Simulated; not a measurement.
La XXVII, configuration [Ar] 3d10 4s2 4p1 (the NIST ground configuration).

Calculated with a radial shooting solver on a logarithmic mesh with Libxc functionals: Dirac Kohn-Sham, exchange-only PBE, spin-unpolarised, spherical densities, finite nucleus; open shells fill j = l - 1/2 first; Fermi nuclear charge, rms radius 4.855 fm.

Energy parts (eV):
total: -222257.59
kinetic: 238460.23
electron-nucleus: -513859.19
Hartree: 57845.62
exchange: -4704.25

Orbitals (lengths in bohr, moments of r in powers of bohr; <r^-3> diverges for s and p1/2; r(90%) holds 90 % of the orbital's charge):
orbital  occ.  eigenvalue (eV)      <r^2>  r(90%)  <1/r>  <r^-3>
1s1/2       2        -39568.50  0.0008536  0.0452  62.02       -
2s1/2       2        -6993.533    0.01351   0.166  14.62       -
2p1/2       2        -6648.024   0.009916   0.147  14.60       -
2p3/2       4        -6233.249    0.01117   0.155  13.27    6708
3s1/2       2        -2100.975    0.09021   0.412  5.336       -
3p1/2       2        -1956.006    0.08469   0.405  5.254       -
3p3/2       4        -1872.431    0.09174   0.421  4.926    1388
3d3/2       4        -1621.672    0.07417   0.392  4.798   229.1
3d5/2       6        -1603.442    0.07613   0.396  4.714   209.2
4s1/2       2        -944.5852     0.3825   0.826  2.491       -
4p1/2       1        -886.8236     0.3892   0.838  2.427       -
4p3/2       0        -862.2913     0.4116   0.861  2.324   413.6

The highest occupied level is 4p1/2 at -886.82 eV. The density falls to 0.001 e/bohr^3 at r = 1.33 bohr.

Timing: the run behind this took 0.07 s of wall time on one thread (processor not recorded).
